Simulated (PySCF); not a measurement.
Ranking problems on computed properties.

Species are written as SMILES; each is one conformer at its optimised geometry, gas phase, non-relativistic unless stated; the electronic structure was computed with PySCF and density fitting.

The conformers computed, where there is a choice (atom-mapped SMILES and torsion angles):
- `[CH3:1][CH:2]([CH3:3])[S:4][C@@H:5]1[CH2:6][Si@H:7]1[C:8](=[O:9])[OH:10]`: C1–C2–S4–C5 -68°, C2–S4–C5–C6 161°, C6–Si7–C8–O9 27°, H–O10–C8–Si7 180°
- `[CH3:1][O:2][Si@@H:3]1[CH2:4][CH2:5][C@@H:6]1[C@@H:7]([CH3:8])[F:9]`: C1–O2–Si3–C4 171°, C5–C6–C7–C8 78°
- `[CH3:1][CH2:2][C@:3]([F:4])([SiH2:5][F:6])[C:7](=[O:8])[O:9][CH3:10]`: C1–C2–C3–F4 -62°, C2–C3–Si5–F6 44°, C2–C3–C7–O8 65°, C3–C7–O9–C10 -178°
- `[CH3:1][CH2:2][Si:3]([NH2:4])([NH2:5])[S:6][SiH3:7]`: C1–C2–Si3–N4 171°, C2–Si3–S6–Si7 55°, H–N4–Si3–C2 61°, H–N4–Si3–C2 -164°, H–N5–Si3–C2 180°, H–N5–Si3–C2 47°
- `[CH3:1][O:2][CH2:3]/[C:4](=[CH:5]\[CH2:6][F:7])[SiH2:8][CH3:9]`: C1–O2–C3–C4 178°, O2–C3–C4–C5 176°, C4–C5–C6–F7 176°, C3–C4–Si8–C9 -68°
- `[CH3:1][C:2]#[C:3][CH2:4][Si@@H:5]([CH3:6])[O:7][CH3:8]`: C3–C4–Si5–C6 65°, C4–Si5–O7–C8 -177°
- `[F:1][Si@H:2]([CH2:3][CH2:4][SiH3:5])[N:6]([SiH3:7])[SiH3:8]`: F1–Si2–C3–C4 -150°, Si2–C3–C4–Si5 -67°, F1–Si2–N6–Si7 -121°
- `[CH2:1]=[C:2]([CH3:3])[Si:4]([CH3:5])([CH3:6])[CH:7]=[O:8]`: C1–C2–Si4–C5 -128°, C2–Si4–C7–O8 57°
- `[CH3:1]/[CH:2]=[CH:3]/[C:4](=[O:5])[CH2:6][CH2:7][SiH3:8]`: C2–C3–C4–O5 170°, C3–C4–C6–C7 -162°, C4–C6–C7–Si8 -44°

Question: Rank by smallest rotational constant, highest first (GFN2-xTB).
A. `N[Si](N)(CC)S[SiH3]`
B. `COC/C(=C\CF)[SiH2]C`
C. `CC(C)S[C@@H]1C[Si@H]1C(=O)O`
D. `CO[Si@@H]1CC[C@@H]1[C@@H](C)F`
E. `CC[C@](F)([SiH2]F)C(=O)OC`

Answer: A (0.895 GHz), D (0.771 GHz), E (0.681 GHz), B (0.552 GHz), C (0.490 GHz).

Q: Give the two extremes of that set in cm⁻¹.

A: `CC(C)S[C@@H]1C[Si@H]1C(=O)O`: 0.0164 cm⁻¹; `CC[Si](N)(N)S[SiH3]`: 0.0299 cm⁻¹.

Question: Rank by HOMO energy, lowest first (PBE0/pcSseg-1 at GFN2-xTB geometries).
A. `CC[Si](N)(N)S[SiH3]`
B. `CC(C)S[C@@H]1C[Si@H]1C(=O)O`
C. `F[Si@H](CC[SiH3])N([SiH3])[SiH3]`
D. `CC#CC[Si@@H](C)OC`

Answer: C (-7.79 eV), A (-7.04 eV), D (-6.80 eV), B (-6.05 eV).

Q: Give the two extremes of that set in hartree.

A: `F[Si@H](CC[SiH3])N([SiH3])[SiH3]`: -0.286 Eh; `CC(C)S[C@@H]1C[Si@H]1C(=O)O`: -0.222 Eh.

Question: Rank by dipole moment, highest first (PBE0/pcSseg-1 at GFN2-xTB geometries).
A. `CO[Si@@H]1CC[C@@H]1[C@@H](C)F`
B. `C=C(C)[Si](C)(C)C=O`
C. `CC#CC[Si@@H](C)OC`
D. `CC(C)S[C@@H]1C[Si@H]1C(=O)O`
E. `O=C(CC[SiH3])/C=C/C`

Answer: E (5.25 D), B (2.50 D), D (1.97 D), C (1.32 D), A (0.56 D).

Question: Rank by HOMO–LUMO gap, lowest first (PBE0/pcSseg-1 at GFN2-xTB geometries).
A. `C/C=C/C(=O)CC[SiH3]`
B. `C=C(C)[Si](C)(C)C=O`
C. `CC[Si](N)(N)S[SiH3]`
D. `CO[Si@@H]1CC[C@@H]1[C@@H](C)F`
E. `F[Si@H](CC[SiH3])N([SiH3])[SiH3]`
F. `CC#CC[Si@@H](C)OC`

Answer: B (5.21 eV), A (5.65 eV), C (7.44 eV), E (7.69 eV), F (8.03 eV), D (8.20 eV).

Run times: 9 timed runs behind this (PBE0/pcSseg-1 NMR shielding; inputs of 19 to 22 atoms) took 34 s to 2.1 min of wall time each (median 70 s), on one thread of various Arm Neoverse processors. The hosts were shared with other jobs, which can slow a run.
